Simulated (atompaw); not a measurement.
**PBE PAW (atompaw) dataset for Bi, scalar-relativistic all-electron reference.**

The input file (atompaw 4.2.0.5):

```
Bi 83
GGA-PBE scalarrelativistic loggrid 2001 logderivrange -4 5 226
6 6 5 4 0 0
6 1 1
0 0 0
c
c
c
c
c
v
c
c
c
c
v
c
c
c
c
2
2.45 1.85 2.20 2.05
y
-1.9
n
y
-1
n
y
0.05
n
custom rrkj vanderbiltortho sinc
3 0 troulliermartins
2.45
2.45
2.45
2.45
2.45
PWSCFOUT
UPFDX 0.0125d0 UPFXMIN -7.d0 UPFZMESH 83.d0
END
```

Command:

```bash
atompaw < Bi.input > Bi.log
```

Output (summary file):

```
Completed calculations for Bi (AE)

 Exchange-correlation type: GGA, Perdew-Burke-Ernzerhof

 Radial integration grid is logarithmic
 r0 =   8.3003918E-05 h =   6.8893252E-03   n =      2001 rmax =   8.0000000E+01

 Scalar relativistic calculation

 AEatom converged in  36 iterations
   nz     =  83.00
   delta  =       8.183378318661E-16

 All Electron Orbital energies:
  n  l      occupancy      energy
  1  0      2.0000000E+00 -6.6668126E+03
  2  0      2.0000000E+00 -1.1988868E+03
  3  0      2.0000000E+00 -2.9038074E+02
  4  0      2.0000000E+00 -6.7650305E+01
  5  0      2.0000000E+00 -1.2888554E+01
  6  0      2.0000000E+00 -2.2568450E+00
  2  1      6.0000000E+00 -1.0254614E+03
  3  1      6.0000000E+00 -2.4084862E+02
  4  1      6.0000000E+00 -5.1425865E+01
  5  1      6.0000000E+00 -8.3361462E+00
  6  1      1.0000000E+00 -1.4107787E+00
  3  2      1.0000000E+01 -1.9117994E+02
  4  2      1.0000000E+01 -3.2903780E+01
  5  2      1.0000000E+01 -3.2731677E+00
  4  3      1.4000000E+01 -1.2509992E+01

 Total energy
   Total                    :   -43059.84050303523691

 ---
 Completed calculations for Bi (SC)

 Exchange-correlation type: GGA, Perdew-Burke-Ernzerhof

 Radial integration grid is logarithmic
 r0 =   8.3003918E-05 h =   6.8893252E-03   n =      2001 rmax =   8.0000000E+01

 Scalar relativistic calculation

 SCatom converged in   2 iterations
   nz     =  83.00
   delta  =       4.796947858883E-17

 Valence Electron Orbital energies:
  n  l      occupancy      energy
   6  0      2.0000000E+00 -2.2568450E+00
   6  1      1.0000000E+00 -1.4107787E+00

 Total energy
   Total                    :   -43059.84050303583354
   Valence                  :     -794.39701379609005

 PAW parameters:
       lmax =            2
         rc =    2.4667088011230365
        irc =         1496
   rc_shape =    1.8596931041773961
    rc_vloc =    2.2092468559031198
    rc_core =    2.0621636281293418
   Vloc: Norm-conserving Troullier-Martins with l= 3;e=   0.0000E+00
   Projector type: RRKJ pseudization + Vanderbilt ortho.
   Sinc^2 compensation charge shape zeroed at   1.8597E+00

 Number of basis functions     5
 No.   n  nodes  l      Energy         Cp coeff         Occ
  1    6    5    0   -0.2256845E+01  0.3466054E+03  0.2000000E+01
  2  999    6    0   -0.1900000E+01  0.7105254E+02  0.0000000E+00
  3    6    4    1   -0.1410779E+01  0.6455428E+03  0.1000000E+01
  4  999    5    1   -0.1000000E+01  0.1980143E+03  0.0000000E+00
  5  999    3    2    0.5000000E-01  0.1413366E+01  0.0000000E+00

 Eigenvalues of overlap operator (in the basis of projectors):
    1        4.54101391E-02
    2        3.11136143E-01
    3        9.96258662E+00
    4        1.99722153E+02
    5        7.06991716E+02

 Orbital leakage outside PAW augmentation regions
   orb  is_core?  %out_of_sphere
   1 0    T           0.00
   2 0    T           0.00
   3 0    T          -0.00
   4 0    T           0.00
   5 0    T           0.00
   6 0    F          25.19
   2 1    T           0.00
   3 1    T           0.00
   4 1    T           0.00
   5 1    T           0.05
   6 1    F          52.93
   3 2    T           0.00
   4 2    T           0.00
   5 2    T           1.70
   4 3    T           0.00

 Summary of PAW energies
   Total valence energy     :   -794.39702227991086
   Smooth energy            :     18.62444687702468
   One center               :   -813.02146915693550
   Smooth kinetic           :      3.10170346046182
   Vloc energy              :     -3.45451010914659
   Smooth exch-corr         :     -9.53771496637619
   One-center xc            :   -778.58248481579665
```

Note: ghost state, extra bound levels that the all-electron valence spectrum of the same l lacks: s at -63.7 eV. A true bound ghost makes a file unfit for plane-wave use.

The run took about 28 s on one core of a shared server CPU.
